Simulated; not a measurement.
Correlation energies from several functionals, in hartree. Species: Ga+ [Ar] 3d10 4s2; Au+ [Xe] 4f14 5d10; Fr [Rn] 7s1. Method: non-relativistic Kohn-Sham, PBE, spin-polarised, spherical densities, point nucleus; computed with a radial shooting solver on a logarithmic mesh with Libxc functionals. Every spin shell is full or empty, so the densities are truly spherical. Functionals are evaluated on that one density, not self-consistently.

functional      Ga+      Au+       Fr
PW92        -2.7139  -8.1735  -9.0781
VWN5        -2.7267  -8.2070  -9.1140
PZ          -2.7101  -8.1797  -9.0887
Wigner      -1.5957  -4.2345  -4.6666
Chachiyo    -2.6731  -8.0836  -8.9815
PBEsol      -1.6411  -5.3874  -6.0040
LYP         -1.4571  -4.2628  -4.7038
P86         -1.6283  -5.4045  -6.0369
PW91        -1.5554  -5.1648  -5.7561
OP (B88)    -1.4037  -4.1844  -4.6133
TPSS        -1.4354  -4.8136  -5.3647
revTPSS     -1.4585  -4.8533  -5.4103
SCAN        -1.4501  -4.8464  -5.3982
B95         -1.7215  -5.9658  -6.6749
Tao-Mo      -1.3664  -4.7083  -5.2494

Timing: 3 timed runs behind this took 0.2 to 0.34 s of wall time each, on one thread (processor not recorded).
